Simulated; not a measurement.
A set of 12 reactions (ligand exchange), with CCSD(T)/CBS values in kJ/mol:

```tsv
reaction	ΔE
`Cl[SiH](Cl)[O][GeH3]` + `N[SiH3]` → `[SiH3]N[SiH](Cl)Cl` + `[OH][GeH3]`	55.6
`FC[SiH]1C[SiH2]1` + H₂S → `S[SiH]1C[SiH2]1` + `CF`	-112.1
`[BH2][GeH2][SiH2]C` + PH₃ → `[BH2][GeH2][PH2]` + `C[SiH3]`	-1.9
`BC=N` + HCl → `BCl` + `C=N`	-97.3
`[OH][Mg-]1[O]C=CC=[O+]1` + HCl → `[Cl][Mg-]1[O]C=CC=[O+]1` + H₂O	-88.0
`O[SiH2][SiH](Cl)Cl` + `O[SiH2]F` → `O[SiH2]O[SiH2]F` + `Cl[SiH2]Cl`	-135.1
`C[SiH2]C1=NC1` + HI → `I[SiH2]C1=NC1` + CH₄	-87.7
`N[Si]([SiH3])(Cl)Cl` + NH₃ → `N[Si](N)([SiH3])Cl` + HCl	36.7
`N[SiH2]CBO` + `NCS` → `OBNCS` + `C[SiH2]N`	-104.4
`Cl[SiH](Cl)[O][GeH3]` + CH₃NH₂ → `CN[SiH](Cl)Cl` + `[OH][GeH3]`	62.7
`FB[Si](F)(F)F` + CH₃OH → `CO[Si](F)(F)F` + `BF`	-151.9
`C/C(F)=N/[SiH3]` + `CO[SiH](O)O` → `CO[SiH](O)O[SiH3]` + `CC(=N)F`	-54.0
```

Program: an electronic-structure code. Geometries: PBE0-D4/def2-TZVP. ΔE: electronic, gas phase. CCSD(T)/CBS is the MP2 limit (def2-TZVPP, def2-QZVPP) plus CCSD(T) − MP2 in def2-TZVPP, frozen cores. This one scheme is used for every species. DFT in def2-TZVPP. B3LYP here is the variant with VWN-RPA as its local correlation; programs differ in this. Elements past krypton have def2 core potentials. For Ge, I, Mg outer-core shells are correlated without core-valence functions, which leaves a few kJ/mol of doubt a bond. Scalar relativity is left out up to krypton. One conformer a species, not always the lowest. Close contacts that the SMILES don't draw, and that count in the energies: H···Si 1.63 Å in `FC[SiH]1C[SiH2]1`.

Give the mean, mean absolute and largest difference (level minus CCSD(T)/CBS, kJ/mol) for: r2SCAN-D4, B3LYP-D4, ωB97X-V, ωB97M-V, PBE, r2SCAN, PBE0, HF/def2-TZVPP, SCS-MP2/def2-TZVPP, CCSD/def2-TZVPP, CCSD(T)/def2-TZVPP, MP2/def2-QZVPP, HF/CBS(def2), CCSD/CBS(def2). (An estimate is asked.)

Computed: 
| level | mean | mean absolute | largest |
| --- | --- | --- | --- |
| r2SCAN-D4 | 0.3 | 3.0 | 7.5 |
| B3LYP-D4 | 1.2 | 2.6 | -6.5 |
| ωB97X-V | 0.8 | 2.6 | 6.7 |
| ωB97M-V | 1.4 | 2.8 | 13.9 |
| PBE | 5.8 | 9.1 | 28.3 |
| r2SCAN | 0.3 | 3.1 | 6.8 |
| PBE0 | 2.2 | 5.6 | 16.9 |
| HF/def2-TZVPP | -7.4 | 11.4 | -29.3 |
| SCS-MP2/def2-TZVPP | -2.2 | 3.6 | -11.5 |
| CCSD/def2-TZVPP | -0.2 | 2.9 | 9.2 |
| CCSD(T)/def2-TZVPP | 0.4 | 2.0 | 8.0 |
| MP2/def2-QZVPP | -2.8 | 4.0 | -9.2 |
| HF/CBS(def2) | -7.8 | 12.2 | -32.7 |
| CCSD/CBS(def2) | -0.7 | 1.6 | -4.3 |

The largest T1 diagnostic in the set is 0.016, for `[OH][Mg-]1[O]C=CC=[O+]1` (customary mark 0.02).

CCSD(T)/CBS is a level of theory with its own doubt, and the functionals carry their triple-zeta basis error, so these figures describe this set and don't rank the functionals.

Wall-clock times of runs on species here (2 to 14 atoms): PBE0-D4/def2-TZVPP single point (44 runs), 0.2 to 6 s each on 2 to 4 threads, plus one NVIDIA H100 GPU for one of the runs; r2SCAN-D4/def2-TZVPP single point (44 runs), 0.45 to 9 s each on 2 to 4 threads, plus one NVIDIA H100 GPU for one of the runs; B97M-V/def2-TZVPP single point (41 runs), 0.55 to 17 s each on 2 to 4 threads; CCSD(T)/def2-QZVPP single point (14 runs), 0.95 to 87 s each on 2 to 4 threads; MP2/def2-QZVPP single point (29 runs), 4.9 to 38 s each on 2 to 4 threads, plus one NVIDIA H100 GPU for one of the runs; PBE0-D4/def2-TZVP vibrational analysis (41 runs), 0.8 s to 4.7 min each on 2 to 4 threads. They ran on various AMD EPYC, Arm Neoverse and Intel Xeon processors (where recorded). Some hosts and some GPUs were shared with other jobs. The program was a development build.
